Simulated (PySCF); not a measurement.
An unknown is described by computed data only.

Formula: C5H13OPSi2.

* NMR, other nuclei: isotropic shieldings of nuclei other than C and H, by class: 274 (1 O), 349 (1 Si), 370 (1 Si), 614 (1 P) ppm [GIAO PBE0/pcSseg-1]
* Dipole: 1.39 D [PBE0/pcSseg-1]
* 1H NMR: chemical shifts (computed TMS as zero) by class: 5.74 (1 H), 5.52 (1 H), 3.55 (1 H), 1.18 (2 H), 0.76 (2 H), 0.71 (2 H), 0.47 (2 H), 0.47 (2 H) ppm [GIAO PBE0/pcSseg-1]
* 13C NMR: chemical shifts (computed TMS as zero) by class: 49.5 (1 C), 8.5 (2 C), 8.3 (2 C) ppm [GIAO PBE0/pcSseg-1]
* Rotational structure: rotational constants A, B, C: 3.127, 0.407, 0.395 GHz [GFN2-xTB]

Gas-phase values; electronic properties from PySCF, density fitting. Levels stand in brackets. One conformer (not necessarily the lowest) at the GFN2-xTB geometry, without solvent, vibrations or thermal averaging. Each NMR value is the plain mean over a class of atoms that symmetry, rotation or inversion makes alike.

Q: Give a SMILES that accounts for the data.

A: Numbering: `[PH2:1][Si@H:2]1[CH2:3][Si@H:4]([O:5][CH:6]2[CH2:7][CH2:8]2)[CH2:9]1`. 5 carbons fall into 3 classes; from least to most shielded: ring sp3 carbon bound to oxygen [C6] (49.5 ppm), ring sp3 carbon bound to silicon [C3/C9] (8.5 ppm, 2 C), three-membered-ring carbon [C7/C8] (8.3 ppm, 2 C). Hydrogen classes from least to most shielded: 1 H on an oxygen-bound silicon, Si4 (5.74 ppm), 1 H on an SiH silicon, Si2 (5.52 ppm), 1 H on an sp3 carbon bound to oxygen, C6 (3.55 ppm), 2 H on a three-coordinate phosphorus, P1 (1.18 ppm), 2 H on 2 like atoms (sp3 carbon bound to silicon), C3/C9 (0.76 ppm), 2 H on 2 three-membered-ring carbons, C7/C8 (0.71 ppm), 2 H on 2 like atoms (sp3 carbon bound to silicon), C3/C9 (0.47 ppm), 2 H on 2 three-membered-ring carbons, C7/C8 (0.47 ppm). The other shieldings belong to: 274 ppm, silyl ether oxygen [O5]; 349 ppm, oxygen-bound silicon [Si4]; 370 ppm, SiH silicon [Si2]; 614 ppm, three-coordinate phosphorus [P1]. The optimised geometry has point group C1 and is an asymmetric top. Structure: `P[Si@H]1C[Si@H](OC2CC2)C1`. Computed isomers that give other values at the same levels: `C=C(C[SiH3])[Si@@]1(P)CCO1` (13C chemical shifts (computed TMS as zero) by class: 163.2 (1 C), 131.2 (1 C), 70.7 (1 C), 25.1 (1 C), 23.2 (1 C) ppm); `C#C[SiH2][Si@@H](P)OC(C)C` (13C chemical shifts (computed TMS as zero) by class: 105.6 (1 C), 84.0 (1 C), 70.6 (1 C), 28.1 (1 C), 26.7 (1 C) ppm); `C#CCC[Si@@]([SiH3])(P)OC` (13C chemical shifts (computed TMS as zero) by class: 90.7 (1 C), 75.0 (1 C), 53.4 (1 C), 26.4 (1 C), 16.2 (1 C) ppm). The assignments are read from this structure; whether some other isomer fits the data as well wasn't checked.

Shape of the structure used: `[PH2:1][Si@H:2]1[CH2:3][Si@H:4]([O:5][CH:6]2[CH2:7][CH2:8]2)[CH2:9]1`: C3–Si4–O5–C6 78°, Si4–O5–C6–C7 -151°, H–P1–Si2–C3 179°, H–P1–Si2–C3 87°.

Run times: 4 timed runs behind this (PBE0/pcSseg-1 NMR shielding; inputs of 22 atoms) needed 93 s to 2.7 min of wall time each, on one thread of various Arm Neoverse and Intel Xeon processors. The hosts were shared with other jobs, which can slow a run.
